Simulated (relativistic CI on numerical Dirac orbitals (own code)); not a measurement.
Inner-shell lines of Bh81+

These numbers are calculated, not measured: Dirac-Coulomb-Breit CI, KLI orbitals optimised for each configuration, model QED (radiative potential, 1s self-energy scaled to tabulated hydrogen-like ionisation energies), valence Slater integrals scaled by 0.9 (own radial code, finite nucleus).

Configuration list (outside the closed core 1s2 2p6 3s2 3p6): 2s2 3d8, 2s 3d8 4p. Levels of other configurations are missing.

The table holds the strongest lines. The upper levels have an inner-shell vacancy. Auger decay, open to those above the ionisation limit, is not computed, and radiative decays to configurations outside the model are missing too. Absolute energies can be off by a few tenths of a per cent, and at this charge the scaling can make term splittings too narrow, so close lines can change order. LS names give the leading component, which can be well under half, for lower levels too. Brackets number the levels in order of energy.

```tsv
λ (Å)	Upper	Lower	A (s⁻¹)	gA (s⁻¹)
0.378387	2s 3d8 4p 5D°_4 [10]	2s2 3d8 3F_4 [1]	3.84e+14	3.46e+15
0.378385	2s 3d8 4p 3G°_5 [11]	2s2 3d8 3F_4 [1]	8.04e+14	8.84e+15
0.378319	2s 3d8 4p 3D°_3 [12]	2s2 3d8 1D_2 [2]	8.01e+14	5.61e+15
0.378192	2s 3d8 4p 3H°_5 [24]	2s2 3d8 1G_4 [6]	8.07e+14	8.88e+15
0.37818	2s 3d8 4p 5G°_4 [20]	2s2 3d8 3F_3 [4]	7.84e+14	7.06e+15
0.378125	2s 3d8 4p 3F°_4 [28]	2s2 3d8 1G_4 [6]	4.12e+14	3.71e+15
0.378106	2s 3d8 4p 3D°_3 [14]	2s2 3d8 3F_4 [1]	8.08e+14	5.66e+15
0.378102	2s 3d8 4p 3G°_3 [26]	2s2 3d8 3P_2 [5]	5.18e+14	3.63e+15
0.378083	2s 3d8 4p 3G°_4 [15]	2s2 3d8 3F_4 [1]	4.15e+14	3.73e+15
0.378061	2s 3d8 4p 5G°_3 [23]	2s2 3d8 3F_3 [4]	4.80e+14	3.36e+15
0.378011	2s 3d8 4p 3H°_4 [31]	2s2 3d8 1G_4 [6]	3.83e+14	3.45e+15
0.377961	2s 3d8 4p 3G°_3 [49]	2s2 3d8 3F_2 [8]	8.05e+14	5.64e+15
0.377961	2s 3d8 4p 3G°_3 [33]	2s2 3d8 1G_4 [6]	7.82e+14	5.48e+15
0.369418	2s 3d8 4p 3D°_3 [39]	2s2 3d8 3F_4 [1]	4.77e+14	3.34e+15
0.369221	2s 3d8 4p 3G°_5 [42]	2s2 3d8 3F_4 [1]	4.28e+14	4.71e+15
0.369187	2s 3d8 4p 3G°_4 [64]	2s2 3d8 3F_3 [4]	3.52e+14	3.17e+15
0.369138	2s 3d8 4p 3H°_5 [80]	2s2 3d8 1G_4 [6]	3.80e+14	4.18e+15
0.369041	2s 3d8 4p 1G°_4 [87]	2s2 3d8 1G_4 [6]	3.24e+14	2.91e+15
0.36903	2s 3d8 4p 3F°_2 [95]	2s2 3d8 3F_2 [8]	6.14e+14	3.07e+15
0.369027	2s 3d8 4p 3G°_3 [96]	2s2 3d8 3F_2 [8]	5.87e+14	4.11e+15
```

Timing: the calculation behind this took 0.28 s (wall time) on one thread (processor not recorded).
